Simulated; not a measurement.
Values are calculated unless marked as measured or tabulated.
Correlation energies from several functionals, in hartree. Species: Fr4+ [Hg] 6p3; N [He] 2s2 2p3; No2+ [Rn] 5f14. Level of theory: non-relativistic Kohn-Sham, exchange-only PBE, spin-polarised, spherical densities, point nucleus (a radial shooting solver on a logarithmic mesh with Libxc functionals). Every spin shell is full or empty, so the densities are truly spherical. Functionals are evaluated on that one density, not self-consistently.

functional     Fr4+         N     No2+
PW92        -8.8823  -0.42535  -10.910
VWN5        -8.9183  -0.42776  -10.953
PZ          -8.8894  -0.41980  -10.924
Wigner      -4.4529  -0.26684  -5.4567
Chachiyo    -8.7886  -0.41174  -10.801
PBE         -5.2228  -0.17732  -6.5805
PBEsol      -5.8427  -0.21347  -7.3196
LYP         -4.5707  -0.19201  -5.6075
P86         -5.8704  -0.19474  -7.3567
PW91        -5.6088  -0.19564  -7.0366
AM05        -8.3863  -0.37898  -10.339
OP (B88)    -4.4839  -0.19251  -5.5370
SCAN        -5.2505  -0.17997  -6.6421
r2SCAN      -5.2694  -0.18102  -6.6463
B95         -6.5345  -0.18971  -8.2368

Cost: 3 timed runs behind this needed 0.16 to 0.47 s of wall time each, on one thread of Intel Xeon Platinum 8259CL. The hosts were shared with other jobs.
